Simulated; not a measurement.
Results of a calculation; reference values are marked as such.
Bi IV, 80 electrons, occupied as [Hg]. Level of theory: Dirac Kohn-Sham, PBE, spin-unpolarised, spherical densities, finite nucleus; Fermi nuclear charge, rms radius 5.5211 fm (a radial shooting solver on a logarithmic mesh with Libxc functionals).

Unscreened Slater integrals over Kohn-Sham orbitals (cm^-1). Large and small components are both included.

\begin{tabular}{lr}
integral & value \\ \hline
F0(6s1/2,6s1/2) & 97940 \\
F0(6s1/2,5d5/2) & 114750 \\
G2(6s1/2,5d5/2) & 25091 \\
F0(6s1/2,5d3/2) & 115490 \\
G2(6s1/2,5d3/2) & 22950 \\
F0(6s1/2,5p3/2) & 119450 \\
G1(6s1/2,5p3/2) & 10691 \\
F0(5d5/2,5d5/2) & 160210 \\
F2(5d5/2,5d5/2) & 84102 \\
F4(5d5/2,5d5/2) & 56320 \\
F0(5d5/2,5d3/2) & 162780 \\
F2(5d5/2,5d3/2) & 85382 \\
G2(5d5/2,5d3/2) & 85231 \\
G4(5d5/2,5d3/2) & 57109 \\
F0(5d5/2,5p3/2) & 177350 \\
F2(5d5/2,5p3/2) & 90622 \\
G1(5d5/2,5p3/2) & 111730 \\
G3(5d5/2,5p3/2) & 69655 \\
F0(5d3/2,5d3/2) & 165500 \\
F2(5d3/2,5d3/2) & 86897 \\
F0(5d3/2,5p3/2) & 181010 \\
F2(5d3/2,5p3/2) & 93555 \\
G1(5d3/2,5p3/2) & 116960 \\
G3(5d3/2,5p3/2) & 72951 \\
F0(5p3/2,5p3/2) & 202490 \\
F2(5p3/2,5p3/2) & 109240 \\
\end{tabular}

Time and hardware: the run behind this took 0.17 s (wall time) on one thread (processor not recorded).
